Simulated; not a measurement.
A set of 12 reactions (group exchange), with CCSD(T)/CBS values in kJ/mol:

```csv
reaction,ΔE
`C[BH][Al]([OH])[F]` + `CC(N)S` → `[OH][Al]([F])[SH]` + `CBC(C)N`,-178.4
`OC(O)=[CH][SnH3]` + `C[Si](Cl)(Cl)Cl` → `Cl[Si](Cl)(Cl)[SnH3]` + `CC=C(O)O`,31.7
`C[SiH2]C` + `BN(C)[SiH2]C` → `BN([SiH2]C)[SiH](C)C` + CH₄,-138.3
`[SeH][SiH2]Br` + `[SeH][SiH2][SeH]` → `[SeH][SiH]([SeH])[SeH]` + `[SiH3]Br`,-3.0
`C[CH](C)[Mg][CH](C)C` + `C[CH](C)[GaH2]` → `C[CH](C)[GaH][CH](C)C` + `C[CH](C)[MgH]`,-19.2
`[SiH3][Si]1([SiH3])BC1` + `[SiH2]1[SiH2]S1` → `[SiH3][SiH]1[SiH2]S1` + `[SiH3][SiH]1BC1`,3.0
`[I][Al]1[CH2][CH2]1` + `CCF` → `[CH3][Al]1[CH2][CH2]1` + `FCI`,174.1
`[SiH3]/N=C\[SeH]` + `B1C[SiH2]1` → `[SiH3]C1B[SiH2]1` + `N=C[SeH]`,16.5
`C#C[SiH2]CCl` + `C/C=C/O` → `C#C[SiH2]O` + `C/C=C/CCl`,-142.2
`CC(C)(C)[O][Zn][F]` + `C[CH](C)[GaH2]` → `[F][Zn][GaH2]` + `CC(C)OC(C)(C)C`,9.5
`[CH3][Ge]([OH])([OH])[SiH3]` + `BC(O)[SiH3]` → `BC(O)[SiH2]C` + `[OH][GeH]([OH])[SiH3]`,5.7
`N=C(N)[SiH3]` + `N[Si](N)(O)O[SiH3]` → `N[Si](O)([SiH3])O[SiH3]` + `N=C(N)N`,79.2
```

Isolated molecules relaxed with PBE0-D4/def2-TZVP; ΔE leaves out vibrations. CBS: MP2 limit from def2 TZ/QZ plus the TZ coupled-cluster correction, frozen cores. This one scheme is used for every species. Double bonds are as drawn, so ΔE can hold a change between cis and trans. Functionals use def2-TZVPP. B3LYP here is the variant with VWN-RPA as its local correlation; programs differ in this. def2 core potentials past Kr. For Br, Ga, Ge, I, Mg, Se, Sn outer-core shells are correlated without core-valence functions, which leaves a few kJ/mol of doubt a bond. Scalar relativity is left out up to krypton. Each species was taken in one conformer, which may not be the lowest.

**Question.** Give the mean, mean absolute and largest difference (level minus CCSD(T)/CBS, kJ/mol) for: PBE-D4, r2SCAN-D4, ωB97X-V, ωB97M-V, PBE, r2SCAN, PBE0, B3LYP, HF/def2-TZVPP, CCSD/def2-TZVPP, MP2/def2-QZVPP, SCS-MP2/def2-QZVPP, HF/CBS(def2), CCSD/CBS(def2). (An estimate is asked.)

**Answer.** The program gave:
| level | mean | mean absolute | largest |
| --- | --- | --- | --- |
| PBE-D4 | -2.1 | 10.1 | -24.3 |
| r2SCAN-D4 | -1.7 | 4.8 | -11.2 |
| ωB97X-V | -1.8 | 5.2 | -13.1 |
| ωB97M-V | -2.0 | 3.8 | -17.8 |
| PBE | -0.3 | 11.7 | -24.5 |
| r2SCAN | -1.0 | 4.9 | -11.0 |
| PBE0 | -1.2 | 7.8 | -20.3 |
| B3LYP | 0.5 | 8.1 | 17.0 |
| HF/def2-TZVPP | -0.2 | 6.6 | 22.2 |
| CCSD/def2-TZVPP | 0.1 | 2.1 | 4.4 |
| MP2/def2-QZVPP | 0.7 | 4.6 | 11.1 |
| SCS-MP2/def2-QZVPP | 1.3 | 3.0 | 7.8 |
| HF/CBS(def2) | 0.1 | 6.3 | 20.8 |
| CCSD/CBS(def2) | -0.3 | 1.4 | 3.3 |

The largest T1 diagnostic in the set is 0.016, for `[F][Zn][GaH2]` (customary mark 0.02).

CCSD(T)/CBS is a level of theory with its own doubt, and the functionals carry their triple-zeta basis error, so these figures describe this set and don't rank the functionals.

Wall times of runs on species here (5 to 24 atoms): PBE-D4/def2-TZVPP single point (47 runs), 0.3 to 15 s each on 2 to 5 threads, plus one NVIDIA H100 GPU for 8 of the runs; r2SCAN-D4/def2-TZVPP single point (47 runs), 0.6 to 17 s each on 2 to 5 threads, plus one NVIDIA H100 GPU for 8 of the runs; B97M-V/def2-TZVPP single point (37 runs), 1 to 36 s each on 2 to 5 threads, plus one NVIDIA H100 GPU for 5 of the runs; MP2/def2-QZVPP single point (43 runs), 3.4 to 58 s each on 2 to 5 threads, plus one NVIDIA H100 GPU for 8 of the runs; CCSD(T)/def2-QZVPP single point (2 runs), 4.8 to 89 s each on 2 to 4 threads; PBE0-D4/def2-TZVP vibrational analysis (33 runs), 1.7 s to 6.9 min each on 2 to 4 threads, plus one NVIDIA H100 GPU for one of the runs. They ran on various AMD EPYC, Arm Neoverse and Intel Xeon processors (where recorded). Some hosts and some GPUs were shared, and the program was a development build.
